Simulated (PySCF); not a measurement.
# Correlation energy of Ce²⁺ (cerium, charge +2)

[Xe] 4f2, one real determinant. Computed with PySCF 2.14 in cc-pVTZ-X2C, with scalar relativity by spin-free X2C-1e. Frozen: [Ar] 3d10; 28 electrons correlated.

| level | correlation energy (mhartree) |
| --- | --- |
| CCSD | -950.36 |
| (T) | -24.80 |
| CCSD(T) | -975.16 |

Diagnostics: T1 = 0.0087, D1 = 0.0420, largest double amplitude 0.023.

The real determinant used has ⟨L²⟩ near 24 against 30 for a pure H term, so it mixes terms. Spin-orbit coupling, absent here, splits the open shell strongly.

Cost of the coupled-cluster step: 1100 s of wall time on 2 threads of Neoverse-V1 (shared host), for 28 correlated electrons.

Iterations:

```
CC2 = 0
CCSD nocc = (np.int64(15), np.int64(13)), nmo = (131, 131)
frozen orbitals [[0, 1, 2, 3, 4, 5, 6, 7, 8, 9, 10, 11, 12, 13], [0, 1, 2, 3, 4, 5, 6, 7, 8, 9, 10, 11, 12, 13]]
max_cycle = 100
direct = 0
conv_tol = 1e-08
conv_tol_normt = 1e-06
diis_space = 8
diis_start_cycle = 0
Init t2, MP2 energy = -0.998516017733969
Init E_corr(UCCSD) = -0.998516017751351
cycle = 1  E_corr(UCCSD) = -0.927725380819524  dE = 0.0707906369  norm(t1,t2) = 0.0748294
cycle = 2  E_corr(UCCSD) = -0.95128759053892  dE = -0.0235622097  norm(t1,t2) = 0.0182413
cycle = 3  E_corr(UCCSD) = -0.949297323317463  dE = 0.00199026722  norm(t1,t2) = 0.0101548
cycle = 4  E_corr(UCCSD) = -0.950193500920434  dE = -0.000896177603  norm(t1,t2) = 0.00442363
cycle = 5  E_corr(UCCSD) = -0.950453905604467  dE = -0.000260404684  norm(t1,t2) = 0.00186078
cycle = 6  E_corr(UCCSD) = -0.950312835071551  dE = 0.000141070533  norm(t1,t2) = 0.00120021
cycle = 7  E_corr(UCCSD) = -0.950290005545205  dE = 2.28295263e-05  norm(t1,t2) = 0.000772736
cycle = 8  E_corr(UCCSD) = -0.950375213033999  dE = -8.52074888e-05  norm(t1,t2) = 0.000402379
cycle = 9  E_corr(UCCSD) = -0.950365398409121  dE = 9.81462488e-06  norm(t1,t2) = 0.000113665
cycle = 10  E_corr(UCCSD) = -0.950362601120773  dE = 2.79728835e-06  norm(t1,t2) = 2.90853e-05
cycle = 11  E_corr(UCCSD) = -0.95036403259936  dE = -1.43147859e-06  norm(t1,t2) = 1.31209e-05
cycle = 12  E_corr(UCCSD) = -0.95036403504759  dE = -2.44823017e-09  norm(t1,t2) = 7.88008e-06
cycle = 13  E_corr(UCCSD) = -0.950363945949113  dE = 8.90984775e-08  norm(t1,t2) = 2.7909e-06
cycle = 14  E_corr(UCCSD) = -0.950363945859131  dE = 8.99815777e-11  norm(t1,t2) = 1.27443e-06
cycle = 15  E_corr(UCCSD) = -0.950363958173904  dE = -1.23147731e-08  norm(t1,t2) = 4.06648e-07
cycle = 16  E_corr(UCCSD) = -0.950363969193592  dE = -1.10196879e-08  norm(t1,t2) = 1.77869e-07
cycle = 17  E_corr(UCCSD) = -0.950363970476178  dE = -1.28258559e-09  norm(t1,t2) = 8.04482e-08
UCCSD converged
E(UCCSD) = -8856.688125736779  E_corr = -0.9503639704761779
UCCSD(T) correction = -0.0248042437504787
```

The reference is one real determinant that mixes LS terms of this configuration.

This basis was not built for core-valence correlation, so the inner-shell part is incomplete.
